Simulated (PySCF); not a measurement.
A side-by-side comparison of computed properties.

First species: CH14FPSi5.
SMILES: `C([SiH2][Si@H](P([SiH3])[SiH3])F)[SiH3]`

Second species: CH14FPSi5.
Geometry (GFN2-xTB, Å), atoms numbered from 1 in this order:
```xyz
22
CH14FPSi5 angstrom
F      0.8047    1.5822    0.3568
Si    -0.1078    0.2532    0.2100
C      0.8106   -0.9404   -0.9248
Si     2.5155   -1.4979   -0.2734
Si     4.0308    0.2323   -0.0743
P     -2.0313    0.8926   -0.6985
Si    -2.8154    2.2524    0.8823
Si    -3.2143   -0.9623   -0.3782
H     -0.1906   -0.1969    1.5984
H      0.1863   -1.8164   -1.0988
H      0.9387   -0.4652   -1.8984
H      2.2533   -2.1996    0.9939
H      2.9581   -2.5520   -1.2044
H      4.2291    0.9608   -1.3317
H      3.6744    1.2143    0.9493
H      5.3511   -0.2940    0.2960
H     -2.7656    1.6517    2.2199
H     -2.0056    3.4659    0.8492
H     -4.2062    2.5316    0.5271
H     -3.1259   -1.4810    0.9910
H     -4.6041   -0.6405   -0.6914
H     -2.6962   -1.9715   -1.3009
```

Levels: PBE0/pcSseg-1 for dipole moment, HOMO energy, LUMO energy and HOMO–LUMO gap; GFN2-xTB for rotational constant A and rotational constant C. Geometries: GFN2-xTB. Each species is one conformer at its optimised geometry, gas phase, non-relativistic unless stated; the electronic structure was computed with PySCF and density fitting.

Dipoles, sizes and rotational constants follow the conformer. The torsions of the flexible species, by atom-mapped SMILES:
- `[F:1][Si@H:2]([SiH2:3][CH2:4][SiH3:5])[P:6]([SiH3:7])[SiH3:8]`: F1–Si2–Si3–C4 -91°, Si2–Si3–C4–Si5 64°, F1–Si2–P6–Si7 -60°
- `[F:1][Si@H:2]([CH2:3][SiH2:4][SiH3:5])[P:6]([SiH3:7])[SiH3:8]`: F1–Si2–C3–Si4 61°, Si2–C3–Si4–Si5 -64°, F1–Si2–P6–Si7 -63°

```csv
property,column X,column Y
dipole moment,1.87 D,2.03 D
HOMO energy,-7.33 eV,-7.22 eV
LUMO energy,-0.60 eV,-1.19 eV
HOMO–LUMO gap,6.73 eV,6.03 eV
rotational constant A,1.324 GHz,0.915 GHz
rotational constant C,0.279 GHz,0.402 GHz
```

(1) Which column belongs to which species?

(2) How does each property change from the first species to the second?

## Answers

(1) Column X is the second species and column Y the first. The first has 22 atoms and 114 electrons, the second 22 and 114.

(2) dipole moment -0.16 D; HOMO energy -0.11 eV; LUMO energy +0.59 eV; HOMO–LUMO gap +0.70 eV; rotational constant A +0.409 GHz; rotational constant C -0.123 GHz.

On the first: The dipole equals about 6.8 × 10⁻³⁰ C·m (1 D = 3.33564 × 10⁻³⁰ C·m).

On the second: In atomic units the dipole is 0.74 e·bohr (1 au = 2.5417 D).

Time and hardware: of two timed runs behind this (PBE0/pcSseg-1 NMR shielding; inputs of 22 atoms), the shorter needed 2 min of wall time and the longer 2.4 min, on one thread of Arm Neoverse N1. The hosts were shared, so the times are rough.
